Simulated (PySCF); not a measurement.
Someone meant to run WB97X/6-31G* run with PySCF on AsF$_{3}$, charge -1, doublet, at a GFN2-xTB geometry (a state made from the parent by changing its charge; the spin is typed, not shown lowest).

The PySCF input:
```python
from pyscf import gto, scf, dft

mol = gto.Mole()
mol.atom = '''
    F    -1.81709754   -0.89059814    0.07325721
    As    0.13359581   -0.30753965    0.03210749
    F     1.89596431    0.70904560   -0.05430292
    F    -0.56871808    1.30919791   -0.13668175
'''
mol.basis = '6-31g*'
mol.charge = -1
mol.spin = 1
mol.verbose = 5
mol.build()

mf = dft.RKS(mol)
mf.xc = 'wb97x'
mf.kernel()
mf.analyze()
```

Output, abridged:

```
PySCF version 2.14.0

[INPUT] verbose = 5
[INPUT] max_memory = 4000
[INPUT] num. atoms = 4
[INPUT] num. electrons = 61
[INPUT] charge = -1
[INPUT] spin (= nelec alpha-beta = 2S) = 1
[INPUT] symmetry False subgroup None
[INPUT] Mole.unit = angstrom
[INPUT] Symbol           X                Y                Z      unit          X                Y                Z       unit  Magmom
[...]
[INPUT] ---------------- BASIS SET ----------------
[INPUT] l, kappa, [nprim/nctr], expnt,             c_1 c_2 ...
[INPUT] F
[...]
                                1051.36609        0.0139160796
                                239.28569         0.0684053245
                                67.3974453        0.23318576
                                21.5199573        0.471267439
                                7.4031013         0.356618546
[...]
                                4.80830834        -0.146451658
                                1.34406986        1.12868858
[...]
                                4.80830834        0.345912103
                                1.34406986        0.722469957
[...]
[INPUT] As
[...]
                                15104.82          0.01323462
                                3440.884          0.06535848
                                970.3961          0.2278042
                                311.2852          0.4774525
                                106.6284          0.3567619
[...]
                                516.5414          0.03033475
                                167.8674          0.1259057
                                63.64638          -0.006687172
                                26.13673          -0.6065306
                                10.85439          -0.4823144
[...]
                                33.18087          0.05632506
                                14.06773          0.2625835
                                6.153288          -0.1718349
                                2.721712          -0.7175645
                                1.185334          -0.3184598
[...]
                                0.55133           -0.1952737
                                0.222762          -0.95954
[...]
                                516.5414          0.03023558
                                167.8674          0.1328632
                                63.64638          0.3447648
                                26.13673          0.4640368
                                10.85439          0.2064824
[...]
[...]
converged SCF energy = -2535.12728827009
Total Energy =                       -2535.127288270094596
[...]
1 As 4dxy        0.02460   0.06414  -0.21332   0.26200
1 As 4dyz        0.10878   0.04939   0.02082   0.00057
1 As 4dz^2      -0.01516   0.24363  -0.00164  -0.15312
1 As 4dxz        0.25463  -0.00974   0.02348  -0.02175
1 As 4dx2-y2    -0.01330   0.05850   0.22706   0.24725
1 As 5dxy       -0.08408  -0.26918   0.63858  -0.60114
1 As 5dyz       -0.37179  -0.17939  -0.06232  -0.00290
1 As 5dz^2       0.05180  -0.86338   0.00490   0.34219
1 As 5dxz       -0.87024   0.03837  -0.07029   0.05005
1 As 5dx2-y2     0.04547  -0.24664  -0.67968  -0.56723
2 F 1s           0.00000  -0.00014  -0.00016   0.00051
2 F 2s           0.00000   0.00062   0.00073  -0.00244
2 F 3s           0.00000  -0.02851  -0.03534   0.10117
2 F 2px          0.00000  -0.00043  -0.00066   0.00247
2 F 2py         -0.00001  -0.00034   0.00001   0.00093
2 F 2pz         -0.00008   0.00003  -0.00001  -0.00007
2 F 3px         -0.00035   0.01280   0.02597  -0.03711
2 F 3py          0.00393  -0.00554  -0.02307  -0.04198
2 F 3pz          0.03912   0.00067   0.00255   0.00389
2 F 3dxy        -0.00597   0.00898   0.02343   0.07393
2 F 3dyz        -0.03864   0.00202  -0.00731  -0.00504
2 F 3dz^2        0.00581   0.01555   0.00005  -0.03670
2 F 3dxz        -0.06288  -0.00122  -0.00301  -0.00679
2 F 3dx2-y2      0.00448  -0.00784  -0.07423   0.00726
3 F 1s          -0.00000  -0.00001   0.00000   0.00007
3 F 2s          -0.00000   0.00100   0.00000   0.00034
3 F 3s           0.00000  -0.01506   0.00001   0.00155
3 F 2px          0.00000   0.00168   0.00206   0.00104
3 F 2py          0.00000  -0.00387   0.00089  -0.00239
3 F 2pz         -0.00000   0.00040  -0.00007   0.00025
3 F 3px         -0.00000   0.02201  -0.03165   0.00686
3 F 3py          0.00000  -0.05066  -0.01364  -0.01580
3 F 3pz         -0.00000   0.00529   0.00109   0.00165
3 F 3dxy         0.00248  -0.06743   0.04785  -0.01251
3 F 3dyz         0.01096  -0.01389  -0.00467  -0.00770
3 F 3dz^2       -0.00152  -0.03904   0.00036  -0.03647
3 F 3dxz         0.02565   0.00683  -0.00527   0.00173
3 F 3dx2-y2     -0.00134  -0.06306  -0.05093  -0.01149
 ** Mulliken pop on meta-lowdin orthogonal AOs  **
 ** Mulliken pop  **
 ** Mulliken atomic charges  **
charge of    0F =     -0.61509
charge of    1As =      0.71364
charge of    2F =     -0.61509
charge of    3F =     -0.48346

WARN: System has nonzero charge -1; the dipole moment is origin-dependent.
Location of origin: [0. 0. 0.]

Dipole moment(X, Y, Z, Debye):  0.55821, -1.28481,  0.13416
```

Task: Diagnose this run.

Result: A restricted method was typed for an open shell. The run ends without an error, but with the result of another method (restricted open-shell): -2535.12729 Eh against -2535.12862 Eh for the correct input (0.84 kcal/mol). Mend: use the unrestricted one.
```diff
-mf = dft.RKS(mol)
+mf = dft.UKS(mol)
 mf.xc = 'wb97x'
```
